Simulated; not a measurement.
All-electron atom: Po2+ in [Hg] 6p2. Method: scalar-relativistic Kohn-Sham, PBEsol, spin-polarised, spherical densities, point nucleus; open shells are filled with parallel spins first (spin-orbit coupling, left out, can overturn this in heavy ions); computed with a radial shooting solver on a logarithmic mesh with Libxc functionals.

Radial electron density D(r) = 4 pi r^2 rho(r):

r (bohr),D(r) (e/bohr),spin D(r)
0.00232,42.21,-0.000159
0.00268,49.83,-0.000167
0.003119,58.76,-0.000162
0.003632,68.45,-0.000133
0.004228,78.62,-0.0000622
0.004922,88.85,0.0000763
0.00573,98.55,0.000320
0.006617,106.6,0.000697
0.007703,113.2,0.00132
0.008968,117.2,0.00226
0.01044,118.2,0.00365
0.01215,116.2,0.00560
0.01415,112.1,0.00823
0.01647,107.4,0.0116
0.01902,104.7,0.0153
0.02215,105.8,0.0196
0.02578,112.7,0.0234
0.03001,125.3,0.0258
0.03494,140.8,0.0253
0.04068,154.4,0.0209
0.04698,160.4,0.0132
0.05469,156.6,0.00309
0.06367,144.4,-0.00465
0.07412,131.0,-0.00443
0.08629,125.8,0.00710
0.1005,132.7,0.0266
0.116,145.0,0.0420
0.1351,151.3,0.0418
0.1572,140.4,0.0221
0.183,115.7,0.000237
0.2131,93.12,0.00409
0.2481,87.05,0.0415
0.2865,95.16,0.0789
0.3335,103.0,0.0761
0.3883,96.11,0.0272
0.452,75.02,-0.00478
0.5262,51.78,0.0466
0.6126,36.62,0.160
0.7131,30.30,0.225
0.8236,27.53,0.161
0.9588,23.62,0.0111
1.116,18.06,-0.0548
1.299,12.50,0.107
1.513,8.247,0.478
1.761,5.460,0.886
2.034,3.732,1.12
2.368,2.426,1.10
2.756,1.440,0.851
3.209,0.7372,0.518
3.736,0.3130,0.248
4.349,0.1074,0.0927
5.022,0.03110,0.0284
5.847,0.006288,0.00598
6.807,0.0008911,0.000869

D(r) has 4 maxima, at r = 0.0101, 0.0481, 0.133, 0.339 bohr, and minima at 0.0200, 0.0856, 0.240 bohr, inside which lie 1.88, 10.99, 29.99 electrons.

Time and hardware: the calculation behind this needed 0.44 s (wall time) on one thread (processor not recorded).
